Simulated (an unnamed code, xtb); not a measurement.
**Ranking isomers of C3H9FGe**

5 gas-phase structures of C3H9FGe, found in a search over its isomers (lower ones may exist). Each was relaxed with GFN2-xTB; where two conformers were screened, the lower at r2SCAN-D4/def2-SVP is listed:

A. `[CH3][Ge]([CH3])([CH3])[F]`, a singlet
B. `C[CH2][Ge@H]([CH3])[F]`, a singlet
C. `C[CH](C)[GeH2][F]`, a singlet
D. `CC[CH2][GeH2][F]`, a singlet
E. `C[C@H](F)[CH2][GeH3]`, a singlet

Make a reasoned guess at their ranking by r2SCAN-D4/def2-SVP single-point energy.

Calculated order at r2SCAN-D4/def2-SVP: A (0.0), B (43.1), D (78.5), C (80.8), E (184.2) kJ/mol. Less than 1 kcal/mol parts D and C, so the order within that pair means little.

Energies above the lowest of each column, in kJ/mol; the last columns are at PBE0-D3(BJ)/pcseg-1 geometries and were run for some of them only (a dash: not run or not comparable):

```csv
structure,GFN2-xTB,HF/STO-3G,r2SCAN-D4/def2-SVP,PBE0-D3(BJ)/pcseg-1,CCSD(T)/def2-SVP + ΔMP2/def2-TZVPP
A,13.6,0.0,0.0,0.0,0.0
B,12.7,46.7,43.1,41.8,51.2
D,0.0,79.1,78.5,74.1,–
C,4.4,87.5,80.8,76.0,–
E,116.9,91.7,184.2,–,–
```

CCSD(T)/def2-SVP + ΔMP2/def2-TZVPP puts A lowest of those it was run on; GFN2-xTB picks D. Flexible structures stand in one conformer each, not always the lowest. Frequencies (PBE0-D3(BJ)/pcseg-1) were run for A, B alone. The ΔMP2 step shifts differences by up to 13.9 kJ/mol, which makes them less sure. ΔMP2 is the change of the MP2 energy from the smaller to the larger basis.

Over these structures GFN2-xTB departs from r2SCAN-D4/def2-SVP by 31.5 kJ/mol on average once a common shift is removed. The r2SCAN-D4/def2-SVP energy: about 3 s on a shared host (unnamed code).

Hardware used for the timed runs behind this: 2 threads of Arm Neoverse V2. The machines were shared with other jobs. The unnamed code was a development build.
